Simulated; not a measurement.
Results of a calculation; reference values are marked as such.
Ionisation ladder of neptunium, from Np44+ to Np65+. Each ion is in the ground configuration listed by NIST, and IE = E(next ion) - E(this ion). Code: a radial shooting solver on a logarithmic mesh with Libxc functionals. Model: scalar-relativistic Kohn-Sham, BLYP, spin-polarised, spherical densities, finite nucleus; open shells are filled with parallel spins first (spin-orbit coupling, left out, can overturn this in heavy ions); Fermi nuclear charge, rms radius 5.7436 fm.

species      configuration  E (hartree)  IE, Delta-SCF (eV)  -e(HOMO) (eV)     HOMO  <r> HOMO (bohr)  IE, NIST (eV)    kind  error (eV)
Np44+        [Kr] 4d10 4f3  -27543.4494              2148.3         2111.5    4f up            0.297           2140  theory        +8.3
Np45+        [Kr] 4d10 4f2  -27464.5001              2224.0         2186.8    4f up            0.294           2230  theory        -6.0
Np46+        [Kr] 4d10 4f1  -27382.7699              2300.5         2262.9    4f up            0.292           2310  theory        -9.5
Np47+            [Kr] 4d10  -27298.2276              2700.9         2667.4       4d            0.313           2675  theory       +25.9
Np48+             [Kr] 4d9  -27198.9700              2772.5         2738.8  4d down            0.312           2745  theory       +27.5
Np49+             [Kr] 4d8  -27097.0824              2844.4         2810.5  4d down            0.310           2817  theory       +27.4
Np50+             [Kr] 4d7  -26992.5514              2916.7         2882.6  4d down            0.308           2894  theory       +22.7
Np51+             [Kr] 4d6  -26885.3656              2989.2         2955.0  4d down            0.306           2969  theory       +20.2
Np52+             [Kr] 4d5  -26775.5155              3081.1         3045.9    4d up            0.305           3041  theory       +40.1
Np53+             [Kr] 4d4  -26662.2885              3155.9         3120.6    4d up            0.303           3181  theory       -25.1
Np54+             [Kr] 4d3  -26546.3113              3231.1         3195.6    4d up            0.301           3255  theory       -23.9
Np55+             [Kr] 4d2  -26427.5712              3306.5         3270.9    4d up            0.300           3338  theory       -31.5
Np56+             [Kr] 4d1  -26306.0582              3382.2         3346.5    4d up            0.298           3413  theory       -30.8
Np57+                 [Kr]  -26181.7660              3807.9         3773.7       4p            0.300           3718  theory       +89.9
Np58+    [Ar] 3d10 4s2 4p5  -26041.8278              3882.0         3848.0  4p down            0.299           3792  theory       +90.0
Np59+    [Ar] 3d10 4s2 4p4  -25899.1679              3955.3         3921.7  4p down            0.297           3872  theory       +83.3
Np60+    [Ar] 3d10 4s2 4p3  -25753.8129              4049.8         4014.7    4p up            0.296           3947  theory      +102.8
Np61+    [Ar] 3d10 4s2 4p2  -25604.9850              4125.6         4090.6    4p up            0.295           4353  theory      -227.4
Np62+    [Ar] 3d10 4s2 4p1  -25453.3729              4200.3         4166.0    4p up            0.294           4441  theory      -240.7
Np63+        [Ar] 3d10 4s2  -25299.0155              4682.1         4647.2       4s            0.281           4658  theory       +24.1
Np64+        [Ar] 3d10 4s1  -25126.9521              4768.9         4733.3    4s up            0.280           4744  theory       +24.9
Np65+            [Ar] 3d10  -24951.6971              7692.9         7612.5       3d            0.132           7610  theory       +82.9

Reference values: NIST Atomic Spectra Database (exp. = measured, semi-emp. = semi-empirical, theory = theoretical value adopted there). The ionisation energy per charge of the ion left behind rises most, in proportion, at Np65+ ([Ar] 3d10), from 73.368 to 116.56 eV. Open shells are spherical and high-spin; term and fine-structure splittings are not resolved. Spin-orbit splitting is averaged out at the scalar-relativistic level.

Run times: 23 timed runs behind this took 0.14 to 0.23 s of wall time each (median 0.21 s), on one thread (processor not recorded).
